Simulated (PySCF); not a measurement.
Several orderings of computed values.

Each SMILES stands for a single optimised conformer of the isolated species, non-relativistic unless stated; the electronic structure was computed with PySCF and density fitting.

Dipoles, sizes and rotational constants follow the conformer. The torsions of the flexible species, by atom-mapped SMILES:
- `[CH3:1][C@@H:2]([F:3])[c:4]1[cH:5][o:6][cH:7][cH:8][c:9]1=[S:10]`: C1–C2–C4–C5 -99°
- `[O:1]=[C:2]([F:3])[c:4]1[cH:5][cH:6][cH:7][cH:8][c:9]1[C:10]([F:11])([F:12])[F:13]`: O1–C2–C4–C5 180°, C8–C9–C10–F11 -119°
- `[CH3:1][c:2]1[cH:3][c:4]([C:5](=[O:6])[F:7])[s:8][c:9]1[CH3:10]`: C3–C4–C5–O6 180°
- `[O:1]=[P@@:2]([OH:3])([CH2:4][C:5]([F:6])([F:7])[F:8])[C:9]([F:10])([F:11])[F:12]`: O1–P2–C4–C5 -48°, P2–C4–C5–F6 -159°, O1–P2–C9–F10 174°, H–O3–P2–O1 16°
- `[CH3:1][CH2:2][CH2:3][CH2:4][C:5]#[C:6][C:7]([F:8])([F:9])[F:10]`: C1–C2–C3–C4 180°, C2–C3–C4–C5 65°
- `[CH3:1][c:2]1[cH:3][s:4][c:5]([C:6](=[O:7])[F:8])[c:9]1[CH3:10]`: S4–C5–C6–O7 -178°
- `[CH2:1]=[CH:2][CH2:3][NH2:4]`: C1–C2–C3–N4 -133°, H–N4–C3–C2 -179°, H–N4–C3–C2 62°

The conformers of `FC(F)C1=CC[C@H](F)CC1`, `NP1CCCCCC1`, `C=CC(=O)C(=O)[SiH2][SiH2]P` and `CP1(=N)CCCCC1` aren't listed.

Question: Rank by HOMO–LUMO gap, highest first (PBE0/pcSseg-1 at GFN2-xTB geometries).
A. `FC(F)C1=CC[C@H](F)CC1`
B. `NP1CCCCCC1`
C. `C[C@@H](F)c1coccc1=S`
D. `C1[C@@H]([P@@](=NC)(C1)C)C`

Answer: A (7.54 eV), B (6.67 eV), D (6.55 eV), C (4.01 eV).

Q: By how much do the two ends of that ranking differ?

A: By 3.53 eV, between `FC(F)C1=CC[C@H](F)CC1` and `C[C@@H](F)c1coccc1=S`.

Question: Rank by dipole moment, lowest first (PBE0/pcSseg-1 at GFN2-xTB geometries).
A. `O=C(F)c1ccccc1C(F)(F)F`
B. `C[C@@H](F)c1coccc1=S`
C. `CCCCC#CC(F)(F)F`
D. `C[C@@H]1[P@](=NC)(C)CC1`
E. `Cc1csc(C(=O)F)c1C`
F. `Cc1cc(C(=O)F)sc1C`
G. `O=[P@@](O)(CC(F)(F)F)C(F)(F)F`
H. `C1CNC1`

Answer: H (1.34 D), G (2.51 D), D (2.94 D), B (3.49 D), C (3.82 D), E (4.83 D), A (5.59 D), F (5.76 D).

Q: Give the two extremes of that set in atomic units.

A: `C1CNC1`: 0.53 au; `Cc1cc(C(=O)F)sc1C`: 2.27 au.

Question: Rank by HOMO energy, lowest first (PBE0/pcSseg-1 at GFN2-xTB geometries).
A. `C[C@@H](F)c1coccc1=S`
B. `C(F)(=O)c1c(c(C)cs1)C`
C. `CN=[P@@]1(C)CC[C@@H]1C`
D. `C=CC(=O)C(=O)[SiH2][SiH2]P`
E. `CC1=C(C)SC(C(=O)F)=C1`
F. `C1[C@H](CC=C(C(F)F)C1)F`
G. `CP1(=N)CCCCC1`
H. `O=[P@@](O)(CC(F)(F)F)C(F)(F)F`

Answer: H (-9.10 eV), F (-7.59 eV), B (-7.44 eV), E (-7.17 eV), D (-6.80 eV), A (-6.24 eV), G (-6.11 eV), C (-5.67 eV).

Q: By how much do the two ends of that ranking differ?

A: By 3.43 eV, between `CN=[P@@]1(C)CC[C@@H]1C` and `O=[P@@](O)(CC(F)(F)F)C(F)(F)F`.

Question: Rank by smallest rotational constant, lowest first (GFN2-xTB).
A. `C=CCN`
B. `C1CNC1`
C. `CN=[P@@]1(C)CC[C@@H]1C`
D. `c1(C)cc(sc1C)C(=O)F`

Answer: D (0.588 GHz), C (1.141 GHz), A (4.098 GHz), B (6.653 GHz).

Time and hardware: 13 timed runs behind this (PBE0/pcSseg-1 NMR shielding; inputs of 11 to 22 atoms) took 5.4 s to 3.6 min of wall time each (median 40 s), on one thread of Arm Neoverse V1 or Arm Neoverse V2 (where recorded). Some hosts were shared, so the times are rough.
